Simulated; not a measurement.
`[CH3][W](=[O])([OH])=[S]` + NH₃ → `[CH3][W]([NH2])(=[O])=[S]` + H₂O  (ligand exchange at a W–O bond)

Calculated with an electronic-structure code (gas phase, PBE0-D4/def2-TZVP geometries, no zero-point term in ΔE). CCSD(T)/CBS adds triple-zeta CCSD(T) − MP2 to the extrapolated MP2 energy (def2 sets, frozen cores). This one scheme is used for every species. DFT in def2-TZVPP. B3LYP here is the variant with VWN-RPA as its local correlation; programs differ in this. Elements past krypton have def2 core potentials. For W outer-core shells are correlated without core-valence functions, which leaves a few kJ/mol of doubt a bond. One conformer a species, not always the lowest.

Is it downhill or uphill in electronic energy at CCSD(T)/CBS, and by how much? (An estimate is asked.)

The program gave: Uphill: ΔE = +0.17 eV.

What do these levels give: LDA (SPW92), B3LYP-D4, B2PLYP, PBE, PBE0, LC-ωPBE, HF/def2-SVP, MP2/def2-SVP, MP2/def2-TZVPP, SCS-MP2/def2-TZVPP, MP2/CBS(def2), CCSD/CBS(def2)? (An estimate is asked.)

The program gave: LDA (SPW92) 0.22, B3LYP-D4 0.24, B2PLYP 0.25, PBE 0.26, PBE0 0.23, LC-ωPBE 0.27, HF/def2-SVP 0.26, MP2/def2-SVP 0.22, MP2/def2-TZVPP 0.17, SCS-MP2/def2-TZVPP 0.20, MP2/CBS(def2) 0.15, CCSD/CBS(def2) 0.18 eV.

Largest T1 diagnostic among the species: 0.023, so the coupled-cluster value is less sure than usual.

In def2-TZVPP, CCSD(T) changes the Hartree–Fock value by −0.09 eV (the triples alone add −0.00 eV) and MP2 changes it by −0.11 eV. From BLYP to BHLYP (50 % exact exchange), in def2-TZVPP and without D4, ΔE moves by −0.04 eV.

Wall times of runs on species here (3 to 10 atoms): PBE0-D4/def2-TZVPP single point (4 runs), 0.2 to 3.7 s each; LC-wPBE/def2-TZVPP single point (3 runs), 0.75 to 3.4 s each; PBE0-D4/def2-TZVP relaxation (4 runs), 0.8 to 66 s each; CCSD(T)/def2-TZVPP single point (4 runs), 0.3 s to 5.1 min each. They ran on 2 to 4 threads of various AMD EPYC and Arm Neoverse processors (where recorded). Some hosts were shared, and the program was a development build.
